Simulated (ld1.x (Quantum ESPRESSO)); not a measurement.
**Building the TM potential for nickel (PBE, scalar-relativistic).**

The input file (ld1.x (Quantum ESPRESSO) 7.5):

```
&input
   title='Ni', zed=28., rel=1, dft='PBE', iswitch=3,
   config='[Ar] 3d9 4s1 4p0 4f-2',
   nld=4, rlderiv=4.45, eminld=-2.0, emaxld=5.0, deld=0.02
 /
 &inputp
   pseudotype=2, tm=.true., lloc=3,
   nlcc=.false.,
   file_pseudopw='Ni.UPF', file_wfcaegen='ae.wfc', file_wfcncgen='nc.wfc', file_beta='beta', file_chi='chi'
 /
4
4S  1  0   1.00   0.00  1.70  1.70  0.0
4P  2  1   0.00   0.00  4.10  4.10  0.0
3D  3  2   9.00   0.00  1.10  1.10  0.0
4F  4  3  -2.00  -0.10  3.65  3.65  0.0
 &test
   configts(1)='3d9 4s1 4p0'
 /
```

Command:

```bash
ld1.x < Ni.in > Ni.out
```

Resulting log (shortened: banner, matrices, multipoles, cross overlaps and the repeated all-electron block are left out):

```
Program LD1 v.7.5
     --------------------------- All-electron run ----------------------------

     Ni
     scalar relativistic calculation

     atomic number is 28.00
     dft =PBE   lsd =0 sic =0 latt =0  beta=0.20 tr2=1.0E-14
     Exchange-correlation= PBE
                           (   1   4   3   4   0   0   0)
     mesh =1195 r(mesh) =  98.77016 a.u. xmin = -7.00 dx = 0.01250
     1 Ry =  13.60569312 eV, c = 137.03599908

     n l     nl                  e(Ry)          e(Ha)          e(eV)
     1 0     1S 1( 2.00)      -603.2211      -301.6105     -8207.2406
     2 0     2S 1( 2.00)       -71.7555       -35.8778      -976.2834
     2 1     2P 1( 6.00)       -61.6794       -30.8397      -839.1916
     3 0     3S 1( 2.00)        -7.7914        -3.8957      -106.0080
     3 1     3P 1( 6.00)        -4.8854        -2.4427       -66.4695
     3 2     3D 1( 9.00)        -0.3414        -0.1707        -4.6443
     4 0     4S 1( 1.00)        -0.3302        -0.1651        -4.4922
     4 1     4P 1( 0.00)        -0.0553        -0.0276        -0.7523

     final scf error:  4.9E-15 reached in  30 iterations

     Etot =   -3041.194656 Ry,   -1520.597328 Ha,  -41377.561212 eV

     Ekin =    3083.380159 Ry,    1541.690080 Ha,   41951.524230 eV
     Encl =   -7308.443617 Ry,   -3654.221809 Ha,  -99436.441061 eV
     Eh   =    1310.778648 Ry,     655.389324 Ha,   17834.052030 eV
     Exc  =    -126.909845 Ry,     -63.454923 Ha,   -1726.696411 eV

     normalization and overlap integrals

     s(1S/1S) =  1.000000  <r> =   0.0541  <r2> =    0.0039  r(max) =   0.0353
     s(2S/2S) =  1.000000  <r> =   0.2449  <r2> =    0.0708  r(max) =   0.2055
     s(2P/2P) =  1.000000  <r> =   0.2153  <r2> =    0.0569  r(max) =   0.1641
     s(3S/3S) =  1.000000  <r> =   0.7430  <r2> =    0.6384  r(max) =   0.6410
     s(3P/3P) =  1.000000  <r> =   0.7841  <r2> =    0.7278  r(max) =   0.6491
     s(3D/3D) =  1.000000  <r> =   1.1115  <r2> =    1.7744  r(max) =   0.6410
     s(4S/4S) =  1.000000  <r> =   3.0183  <r2> =   10.7675  r(max) =   2.3521
     s(4P/4P) =  1.000000  <r> =   5.1647  <r2> =   33.0168  r(max) =   3.6888

     ------------------------ End of All-electron run ------------------------

     --------------------- Generating NC pseudopotential ---------------------

      Generating local pot.: lloc=3, matching radius rcloc =   3.6500

      Wfc   4S  rcut= 1.721  Using Troullier-Martins method

      Wfc   4P  rcut= 4.128  Using Troullier-Martins method

      Wfc   3D  rcut= 1.097  Using Troullier-Martins method

     ------------------- End of pseudopotential generation -------------------

     Computing logarithmic derivative in   4.47750
     Computing logarithmic derivative in   4.47750
     Computing the partial wave expansion
     R is outside the sphere for l=    0 j= 0.00
     R is outside the sphere for l=    1 j= 0.00
     R is outside the sphere for l=    2 j= 0.00
       no projector for channel:   3

     ---------------------- Testing the pseudopotential ----------------------

     Ni
     scalar relativistic calculation

     atomic number is 28.00   valence charge is 10.00
     dft =PBE   lsd =0 sic =0 latt =0  beta=0.20 tr2=1.0E-14
     mesh =1195 r(mesh) =  98.77016 xmin = -7.00 dx = 0.01250

     n l     nl             e AE (Ry)        e PS (Ry)    De AE-PS (Ry)
     3 2     3D   1( 9.00)       -0.34135       -0.34135        0.00000
     1 0     4S   1( 1.00)       -0.33017       -0.33017       -0.00000
     2 1     4P   1( 0.00)       -0.05529       -0.05529        0.00000

     eps = 3.1E-15  iter = 13

     Etot =   -3041.194656 Ry,   -1520.597328 Ha,  -41377.561212 eV
     Etotps =   -76.133169 Ry,     -38.066584 Ha,   -1035.844533 eV

     Ekin =     128.720953 Ry,      64.360476 Ha,    1751.337780 eV
     Encl =    -153.159331 Ry,     -76.579665 Ha,   -2083.838856 eV
     Ehrt =      76.609100 Ry,      38.304550 Ha,    1042.319906 eV
     Ecxc =     -13.117486 Ry,      -6.558743 Ha,    -178.472484 eV
     Epseu=    -115.186405 Ry,     -57.593203 Ha,   -1567.190880 eV

     ---------------------- End of pseudopotential test ----------------------
```

Generation and configuration tests took about 2.7 s on one core of a shared server CPU.

Transferability test of the new file with ld1.x, input:

```
&input
   title='Ni', zed=28., rel=1, dft='PBE', iswitch=2,
   config='[Ar] 3d9 4s1 4p0 4f-2'
 /
 &test
   file_pseudo='Ni.UPF', nconf=8,
   configts(1)='3d9 4s1 4p0',
   configts(2)='3d8 4s2 4p0',
   configts(3)='3d8 4s1 4p0',
   configts(4)='3d8 4s0 4p0',
   configts(5)='3d9 4s0 4p0',
   configts(6)='3d7 4s2 4p1',
   configts(7)='3d8 4s0 4p2',
   configts(8)='3d8 4s1 4p1'
 /
```

```bash
ld1.x < Ni.test.in > Ni.test.out
```

Pseudopotential blocks of its output, shortened (energy terms left out; the distinct warnings before each block abridged to one line each):

```
     ---------------------- Testing the pseudopotential ----------------------

     n l     nl             e AE (Ry)        e PS (Ry)    De AE-PS (Ry)
     3 2     3D   1( 9.00)       -0.34135       -0.34135        0.00000
     1 0     4S   1( 1.00)       -0.33017       -0.33017       -0.00000
     2 1     4P   1( 0.00)       -0.05529       -0.05529        0.00000

     eps = 9.7E-15  iter = 14

     Etot =   -3041.194656 Ry,   -1520.597328 Ha,  -41377.561212 eV
     Etotps =   -76.133169 Ry,     -38.066584 Ha,   -1035.844531 eV

     ---------------------- End of pseudopotential test ----------------------

          Warning: n=3, l=2 expected 0 nodes, found 1
     ---------------------- Testing the pseudopotential ----------------------

     n l     nl             e AE (Ry)        e PS (Ry)    De AE-PS (Ry)
     3 2     3D   1( 8.00)       -0.65222       -0.67788        0.02566  !
     1 0     4S   1( 2.00)       -0.41473       -0.41104       -0.00368
     2 1     4P   1( 0.00)       -0.09004       -0.08864       -0.00140

     eps = 3.8E-15  iter = 35

     Etot =   -3041.077413 Ry,   -1520.538706 Ha,  -41375.966038 eV
     Etotps =   -76.003218 Ry,     -38.001609 Ha,   -1034.076463 eV
     dEtot_ae =       0.117243 Ry
     dEtot_ps =       0.129951 Ry,   Delta E=      -0.012708 Ry

     ---------------------- End of pseudopotential test ----------------------

          ---------------------- Testing the pseudopotential ----------------------

     n l     nl             e AE (Ry)        e PS (Ry)    De AE-PS (Ry)
     3 2     3D   1( 8.00)       -1.31740       -1.33899        0.02159  !
     1 0     4S   1( 1.00)       -0.96899       -0.96384       -0.00514  !
     2 1     4P   1( 0.00)       -0.55731       -0.55613       -0.00118

     eps = 6.7E-15  iter = 29

     Etot =   -3040.392221 Ry,   -1520.196111 Ha,  -41366.643535 eV
     Etotps =   -75.322368 Ry,     -37.661184 Ha,   -1024.813019 eV
     dEtot_ae =       0.802434 Ry
     dEtot_ps =       0.810801 Ry,   Delta E=      -0.008367 Ry

     ---------------------- End of pseudopotential test ----------------------

          ---------------------- Testing the pseudopotential ----------------------

     n l     nl             e AE (Ry)        e PS (Ry)    De AE-PS (Ry)
     3 2     3D   1( 8.00)       -2.08483       -2.10384        0.01901  !
     1 0     4S   1( 0.00)       -1.59120       -1.58339       -0.00781  !
     2 1     4P   1( 0.00)       -1.10409       -1.10633        0.00224

     eps = 6.5E-15  iter = 10

     Etot =   -3039.116953 Ry,   -1519.558476 Ha,  -41349.292622 eV
     Etotps =   -74.053296 Ry,     -37.026648 Ha,   -1007.546423 eV
     dEtot_ae =       2.077703 Ry
     dEtot_ps =       2.079873 Ry,   Delta E=      -0.002170 Ry

     ---------------------- End of pseudopotential test ----------------------

          ---------------------- Testing the pseudopotential ----------------------

     n l     nl             e AE (Ry)        e PS (Ry)    De AE-PS (Ry)
     3 2     3D   1( 9.00)       -0.95276       -0.94543       -0.00734  !
     1 0     4S   1( 0.00)       -0.84752       -0.84646       -0.00106
     2 1     4P   1( 0.00)       -0.47532       -0.47618        0.00086

     eps = 9.3E-15  iter =  8

     Etot =   -3040.613026 Ry,   -1520.306513 Ha,  -41369.647736 eV
     Etotps =   -75.551704 Ry,     -37.775852 Ha,   -1027.933296 eV
     dEtot_ae =       0.581630 Ry
     dEtot_ps =       0.581465 Ry,   Delta E=       0.000165 Ry

     ---------------------- End of pseudopotential test ----------------------

          ---------------------- Testing the pseudopotential ----------------------

     n l     nl             e AE (Ry)        e PS (Ry)    De AE-PS (Ry)
     3 2     3D   1( 7.00)       -1.19138       -1.25787        0.06650  !
     1 0     4S   1( 2.00)       -0.59353       -0.58614       -0.00739  !
     2 1     4P   1( 1.00)       -0.19240       -0.18911       -0.00328

     eps = 6.2E-15  iter = 25

     Etot =   -3040.302371 Ry,   -1520.151185 Ha,  -41365.421059 eV
     Etotps =   -75.180166 Ry,     -37.590083 Ha,   -1022.878261 eV
     dEtot_ae =       0.892285 Ry
     dEtot_ps =       0.953003 Ry,   Delta E=      -0.060718 Ry

     ---------------------- End of pseudopotential test ----------------------

          ---------------------- Testing the pseudopotential ----------------------

     n l     nl             e AE (Ry)        e PS (Ry)    De AE-PS (Ry)
     3 2     3D   1( 8.00)       -0.91464       -0.93427        0.01964  !
     1 0     4S   1( 0.00)       -0.57727       -0.57013       -0.00713  !
     2 1     4P   1( 2.00)       -0.20709       -0.20541       -0.00169

     eps = 3.5E-15  iter = 17

     Etot =   -3040.379002 Ry,   -1520.189501 Ha,  -41366.463673 eV
     Etotps =   -75.311921 Ry,     -37.655961 Ha,   -1024.670887 eV
     dEtot_ae =       0.815654 Ry
     dEtot_ps =       0.821248 Ry,   Delta E=      -0.005594 Ry

     ---------------------- End of pseudopotential test ----------------------

          ---------------------- Testing the pseudopotential ----------------------

     n l     nl             e AE (Ry)        e PS (Ry)    De AE-PS (Ry)
     3 2     3D   1( 8.00)       -0.79458       -0.81793        0.02335  !
     1 0     4S   1( 1.00)       -0.50585       -0.50116       -0.00469
     2 1     4P   1( 1.00)       -0.15545       -0.15421       -0.00123

     eps = 8.9E-15  iter = 32

     Etot =   -3040.739645 Ry,   -1520.369823 Ha,  -41371.370482 eV
     Etotps =   -75.668198 Ry,     -37.834099 Ha,   -1029.518286 eV
     dEtot_ae =       0.455010 Ry
     dEtot_ps =       0.464970 Ry,   Delta E=      -0.009960 Ry

     ---------------------- End of pseudopotential test ----------------------
```
